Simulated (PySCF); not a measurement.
# C2H10FGeNSi

C2H10FGeNSi is a small molecule, neutral, singlet. The structure, one conformer, was relaxed in the gas phase by PBE0-D3(BJ)/def2-SVP. No frequency run checks that it is a minimum.

SMILES: [CH3][Ge]([CH3])([F])[NH][SiH3]

```tsv
atom	x (Å)	y (Å)	z (Å)
Ge1	0.007	-0.666	-0.400
C2	-0.220	-2.391	0.442
C3	-1.591	0.266	-0.953
N4	1.024	0.424	0.650
Si5	1.123	2.161	0.600
F6	0.916	-0.985	-1.871
H7	0.761	-2.844	0.646
H8	-0.781	-3.064	-0.222
H9	-0.767	-2.284	1.390
H10	-2.166	0.598	-0.075
H11	-2.220	-0.400	-1.560
H12	-1.330	1.146	-1.558
H13	1.802	-0.045	1.108
H14	1.958	2.611	1.755
H15	-0.250	2.744	0.720
H16	1.725	2.714	-0.655
```

Shieldings: GIAO PBE0/pcSseg-1. Shifts are against computed references at the same level: C TMS (σ 184.4 ppm), H TMS (σ 31.27 ppm), Si TMS (σ 352.0 ppm). Core levels by delta-SCF with SCAN, pcX-2 on the ionised atom and pcseg-1 elsewhere, spin-free X2C (2p3/2 is the spin-free 2p value less a third of a first-order spin-orbit splitting); from the vacuum level, for chosen atoms.

Question: Give the shieldings and core levels atom by atom.

Answer: 
```json
{"atoms": "Ge1", "bonded to": "2 C + 1 F + 1 N", "σ (ppm)": "1211.9", "δ (ppm)": "-", "core level (eV)": "-"}
{"atoms": "C2", "bonded to": "1 Ge + 3 H", "σ (ppm)": "184.1", "δ (ppm)": "0.3", "core level (eV)": "1s 290.53"}
{"atoms": "C3", "bonded to": "1 Ge + 3 H", "σ (ppm)": "186.3", "δ (ppm)": "-1.9", "core level (eV)": "1s 290.53"}
{"atoms": "N4", "bonded to": "1 Ge + 1 Si + 1 H", "σ (ppm)": "240.0", "δ (ppm)": "-", "core level (eV)": "1s 404.05"}
{"atoms": "Si5", "bonded to": "1 N + 3 H", "σ (ppm)": "407.0", "δ (ppm)": "-55.0", "core level (eV)": "2p3/2 106.94"}
{"atoms": "F6", "bonded to": "1 Ge", "σ (ppm)": "346.5", "δ (ppm)": "-", "core level (eV)": "1s 690.42"}
{"atoms": "H7 H8 H9", "bonded to": "1 C", "σ (ppm)": "30.87", "δ (ppm)": "0.40", "core level (eV)": "-"}
{"atoms": "H10 H11 H12", "bonded to": "1 C", "σ (ppm)": "30.72", "δ (ppm)": "0.55", "core level (eV)": "-"}
{"atoms": "H13", "bonded to": "1 N", "σ (ppm)": "30.99", "δ (ppm)": "0.28", "core level (eV)": "-"}
{"atoms": "H14 H15 H16", "bonded to": "1 Si", "σ (ppm)": "26.54", "δ (ppm)": "4.73", "core level (eV)": "-"}
```

Values are those of this one static structure, with the three H of a rotating XH3 group averaged; atoms that internal rotation interchanges would show their mean in an NMR spectrum.

Question: By CAM-B3LYP/def2-SVPD (TDDFT singlets, Tamm-Dancoff triplets, ionisation by delta-SCF), where does absorption start, and what does vertical ionisation take?

Answer: The lowest singlet lies at 6.52 eV (f 0.013), the strongest of the first 6 at 8.12 eV (f 0.155), the lowest triplet at 6.14 eV; vertical ionisation takes 9.69 eV.

Shieldings and excitations lack spin-orbit coupling, which matters at and next to atoms heavier than Zn.

The 3 runs behind this took 8.2 min in all, one thread each of Arm Neoverse N1 on a shared host, launched as `OMP_NUM_THREADS=1 python cluster_run.py task.json out`.
